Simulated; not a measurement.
```xyz
9

F    -2.402    0.826    0.387
C    -1.280    0.122    0.437
C    -0.214    0.472   -0.255
C     1.044   -0.315   -0.199
F     1.389   -0.767   -1.414
F     0.954   -1.378    0.610
F     2.068    0.433    0.236
H    -1.348   -0.740    1.090
H    -0.210    1.348   -0.892
```

Total charge 0; spin multiplicity 1.

List the r2SCAN/def2-TZVPP orbital energies in eV. (Best estimate.)

The calculation gave: Occupied: -667.52, -667.44, -667.28, -667.28, -280.10, -276.28, -274.05, -34.91, -33.29, -32.54, -32.40, -21.75, -18.57, -16.64, -15.46, -15.29, -15.01, -13.98, -12.45, -12.39, -11.85, -11.77, -10.81, -10.72, -10.20, -10.19, -9.79, -7.53. Lowest empty: -1.50, 1.34, 2.12, 2.53, 3.25, 3.88, 3.99, 4.78.
